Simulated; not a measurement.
Stepwise substitution at one centre (C SiH3-C2H5). All species are isolated molecules in the gas phase. One relaxed conformer stands for each flexible species; it need not be the lowest. Strings in code marks are SMILES.

Quantity: redistribution energy (mixed species minus the weighted end members), in kJ/mol.

A: 2 of 4 SiH3 replaced by C2H5: `CCC([SiH3])([SiH3])CC` (C–C–C–Si torsion 56°, Si–C–C–C torsion 58°)
B: 3 of 4 SiH3 replaced by C2H5: `CCC([SiH3])(CC)CC`
C: 1 of 4 SiH3 replaced by C2H5: `[SiH3]C(CC)([SiH3])[SiH3]` (C–C–C–Si torsion 62°)

Problem. Rank these by redistribution energy (mixed species minus the weighted end members) (lowest first), as frozen-core CCSD(T)/cc-pVDZ // PBE0-D3(BJ)/def2-SVP gives it.

Solution. B (26.59 kJ/mol), C (28.02 kJ/mol), A (37.11 kJ/mol)
